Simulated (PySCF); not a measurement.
Isomers of C6H9FO2. Method used: PySCF, TDDFT wB97X-D/def2-SVPD, vertical, gas phase, core orbitals frozen in the response. Geometries: PBE0-D3(BJ)/def2-SVP; one conformer of each isolated species. Triplets are in the Tamm–Dancoff approximation.

A. `C[C@@H]1OCCC(=O)[C@@H]1F`
B. `C=C[C@@]1(F)COCCO1`
C. `F[C@@]1(C2CC2)COCO1`
D. `C1OCC21[C@@H](O[C@H]2F)C`

Lowest singlet levels (six at most, fewer where fewer were computed) with oscillator strengths:

1. 7.17 eV (f 0.001); 7.87 eV (f 0.035); 8.19 eV (f 0.006); 8.33 eV (f 0.012); 8.47 eV (f 0.004); 8.62 eV (f 0.017); T1 6.89 eV
2. 4.20 eV (f 0.000); 6.24 eV (f 0.030); 7.49 eV (f 0.024); 7.76 eV (f 0.030); 7.93 eV (f 0.003); 8.00 eV (f 0.019); T1 3.65 eV
3. 7.89 eV (f 0.010); 8.50 eV (f 0.002); 8.64 eV (f 0.003); 8.75 eV (f 0.014); 8.77 eV (f 0.002); 8.84 eV (f 0.030); T1 7.78 eV
4. 6.72 eV (f 0.035); 7.49 eV (f 0.312); 7.65 eV (f 0.024); 8.01 eV (f 0.025); 8.02 eV (f 0.034); 8.08 eV (f 0.032); T1 4.48 eV

Question: Match each spectrum to its molecule.

Answer: 1 = D, 2 = A, 3 = C, 4 = B.
- A: S1 at 4.20 eV, HOMO→LUMO (95%); S1 has the pattern of n→π* at C=O; HOMO -9.48 and LUMO 0.70 eV.
- B: S1 at 6.72 eV, HOMO→LUMO (91%); Löwdin shares by element: HOMO oxygen 52%, carbon 18% or more (atoms not listed hold the other 31%); LUMO carbon 71% or more, hydrogen 6% or more (atoms not listed hold the other 23%); HOMO -9.34 and LUMO 1.48 eV.
- C: S1 at 7.89 eV, HOMO→LUMO (61%), HOMO→LUMO+1 (23%); Löwdin shares by element: HOMO oxygen 52%, carbon 19% or more (atoms not listed hold the other 28%); LUMO carbon 31% or more, hydrogen 9% or more (atoms not listed hold the other 60%); HOMO -9.81 and LUMO 2.34 eV.
- D: S1 at 7.17 eV, HOMO→LUMO+1 (68%), HOMO→LUMO (19%); Löwdin shares by element: HOMO oxygen 55% or more, carbon 19% or more, hydrogen 6% or more (atoms not listed hold the other 20%); LUMO carbon 35% or more, hydrogen 9% or more (atoms not listed hold the other 56%); HOMO -9.57 and LUMO 2.13 eV.

Time and hardware: 4 timed runs behind this (TDDFT wB97X-D/def2-SVPD; inputs of 18 atoms) took 9.8 to 18 min of wall time each, on one thread of Arm Neoverse N1 or Intel Xeon at 2.5 GHz. The hosts were shared, so the times are rough.
